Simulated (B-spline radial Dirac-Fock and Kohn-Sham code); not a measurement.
X-ray scattering factor of Lr⁶¹⁺

System: Lr⁶¹⁺ in the configuration [Kr] 4d6.

The computed values come from a radial atomic solver: Dirac-Fock densities. f₀ is the Fourier transform of the spherical electron density, S the Waller-Hartree incoherent function, and s = sin θ/λ.

| s (Å⁻¹) | f₀ | S |
| --- | --- | --- |
| 0 | 42.000 | 0.000 |
| 0.08 | 41.933 | 0.059 |
| 0.1 | 41.895 | 0.091 |
| 0.12 | 41.849 | 0.131 |
| 0.14 | 41.795 | 0.179 |
| 0.18 | 41.661 | 0.294 |
| 0.21 | 41.540 | 0.399 |
| 0.26 | 41.298 | 0.606 |
| 0.32 | 40.944 | 0.908 |
| 0.39 | 40.448 | 1.327 |
| 0.48 | 39.686 | 1.960 |
| 0.59 | 38.585 | 2.855 |
| 0.72 | 37.083 | 4.041 |
| 0.88 | 35.010 | 5.616 |
| 1.07 | 32.363 | 7.543 |
| 1.31 | 28.970 | 9.924 |
| 1.6 | 25.141 | 12.602 |
| 1.96 | 21.179 | 15.593 |
| 2.39 | 17.711 | 18.719 |
| 2.92 | 14.837 | 21.901 |
| 3.57 | 12.299 | 24.902 |
| 4.37 | 9.697 | 27.728 |
| 5.34 | 7.284 | 30.440 |

f₀ starts at the number of electrons, 42, and has fallen to half at s ≈ 1.98 Å⁻¹. The sum of ⟨r²⟩ over the electrons is 1.428 bohr².
